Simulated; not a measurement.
`C=N[SiH](O)F` and `O[SiH](F)C[SiH3]` differ in one atom or group.

PBE0-D4/def2-TZVP geometries, multiplicity 1. Each molecule was computed in one conformer, which needn't be the lowest.

```csv
property,`C=N[SiH](O)F`
HOMO–LUMO gap (PBE0/def2-TZVPP) / eV,6.22
HOMO energy (PBE/def2-TZVPP) / eV,-6.12
HOMO energy (B3LYP/def2-TZVPP) / eV,-7.36
HOMO–LUMO gap (PBE/def2-TZVPP) / eV,3.65
HOMO–LUMO gap (B3LYP/def2-TZVPP) / eV,5.74
size of the dipole moment (ωB97M-V/def2-TZVPP) / D,2.26
```

**Question.** Give the same properties after the change, and the shifts. (Best estimate.)

**Answer.** Computed: 
```json
{"property": "HOMO–LUMO gap (PBE0/def2-TZVPP) / eV", "`O[SiH](F)C[SiH3]`": "9.13", "shift": "2.91"}
{"property": "HOMO energy (PBE/def2-TZVPP) / eV", "`O[SiH](F)C[SiH3]`": "-7.36", "shift": "-1.24"}
{"property": "HOMO energy (B3LYP/def2-TZVPP) / eV", "`O[SiH](F)C[SiH3]`": "-8.53", "shift": "-1.17"}
{"property": "HOMO–LUMO gap (PBE/def2-TZVPP) / eV", "`O[SiH](F)C[SiH3]`": "6.92", "shift": "3.27"}
{"property": "HOMO–LUMO gap (B3LYP/def2-TZVPP) / eV", "`O[SiH](F)C[SiH3]`": "8.62", "shift": "2.88"}
{"property": "size of the dipole moment (ωB97M-V/def2-TZVPP) / D", "`O[SiH](F)C[SiH3]`": "2.29", "shift": "0.03"}
```

With PBE0 the HOMO falls by 1.17 eV and the LUMO rises by 1.75 eV, so the gap widens by about 2.92 eV. PBE moves the HOMO by -1.24 eV and ωB97M-V by -1.03 eV. Dipoles are sizes alone; their direction can turn.

B3LYP here is the variant with VWN-RPA as its local correlation; programs differ in this.

Positive LUMOs are unbound, so they and the gaps depend on the basis.

Wall-clock times of runs on species here (9 to 12 atoms): PBE0-D4/def2-TZVPP single point (2 runs), 5.5 to 7 s each on 2 to 4 threads; B97M-V/def2-TZVPP single point, 15 s on 2 threads; wB97M-V/def2-TZVPP single point (2 runs), 21 to 23 s each on 2 to 4 threads; PBE0-D4/def2-TZVP relaxation (2 runs), 72 s to 6.6 min each on 2 to 4 threads; PBE0-D4/def2-TZVP vibrational analysis, 5.1 min on 2 threads. They ran on Arm Neoverse V1 or Intel Xeon Platinum 8259CL. The hosts were shared, and the program was a development build.
